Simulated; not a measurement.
## Correcting a cheap level on molecular compounds of Ge

The vertical ionisation energy (cation less neutral) in eV of 8 molecular compounds of Ge: x at PBE-D4/def2-TZVPP, y at CCSD(T)/def2-TZVPP. Shapes, held fixed at every level: PBE0-D4/def2-TZVP. Flexible molecules stand in one conformer, not always the lowest. Programs: an electronic-structure code.

| molecule | x (eV) | y (eV) |
| --- | --- | --- |
| Ge(SeH)4 | 8.31 | 9.17 |
| C3H9ClGeOSe (SMILES C[O][Ge]([CH3])([Cl])[Se]C) | 8.47 | ? |
| C4H12GeO3 (SMILES CC[O][GeH]([O]C)[O]C) | 9.02 | 10.29 |
| GeH2(CH3)(SH) | 9.23 | 9.46 |
| C8H4Ge (SMILES C#[C][Ge]([C]#C)([C]#C)[C]#C) | 9.38 | 10.80 |
| GeH3(NH2) | 9.57 | 9.83 |
| Ge(CN)4 | 12.21 | 14.07 |
| GeH(CN)F2 | 12.41 | 13.63 |

Task: Fit y = c + s·x to the known rows and predict y for C3H9ClGeOSe.

Result: 
1. Means of the 7 rows: x = 10.0186, y = 11.036.
2. Σ(Δx)² = 15.668, Σ(Δx·Δy) = 18.72, so the slope is 18.72/15.668 = 1.1948.
3. Intercept: 11.036 − (1.1948) × 10.0186 = -0.934. The largest residual of the fit is 0.67.
4. C3H9ClGeOSe: -0.934 + 1.1948 × 8.47 = 9.19 eV.

CCSD(T)/def2-TZVPP gives 8.77 eV, so the prediction is off by +0.42 eV, within the largest residual. Uncorrected, PBE-D4/def2-TZVPP misses C3H9ClGeOSe by -0.30 eV, and the other rows by 1.02 on average. The line makes this one worse. Left out in turn, the other rows are missed by 0.62 eV on average. Cations run unrestricted. Relativity is left out for Ge, Se. Outer-core shells of Ge, Se are correlated, in sets that cover them unevenly.

Timing: 16 timed runs behind this (inputs of 6 to 20 atoms) took 1.2 to 44 s of wall time each (median 10 s), on 2 to 6 threads of AMD EPYC 7R13 (where recorded), plus one NVIDIA H100 GPU for 12 of the runs. Some hosts and some GPUs were shared, and the program was a development build.
